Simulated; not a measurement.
Frontier orbitals of `OC[BH][AlH2]`.

Charge 0, multiplicity 1. Geometry: relaxed with PBE0-D4/def2-TZVP. It is one conformer, not always the lowest. Basis def2-TZVPP.

Orbital energies of one run (eV). Highest occupied ones, from the top: -6.42, -6.73, -7.46, -7.70, -9.48, -10.04, -11.36, -12.27, -13.29, -17.95, -26.85, -70.34, -70.36, -70.64. Empty: -2.45, -2.05, 0.68, 1.12, 1.55, 2.08.

Task: Which functional gave them?
A. r2SCAN
B. ωB97M-V
C. PBE0
D. LC-ωPBE

Result: A. HOMO energies: r2SCAN -6.42, ωB97M-V -9.48, PBE0 -7.35, LC-ωPBE -10.04 eV.

LC-ωPBE has ω = 0.4 bohr⁻¹.

Wall-clock time of a run on this molecule: PBE0-D4/def2-TZVP vibrational analysis, 2.5 min. It ran on 2 threads of Arm Neoverse V2. Shared host; development build.
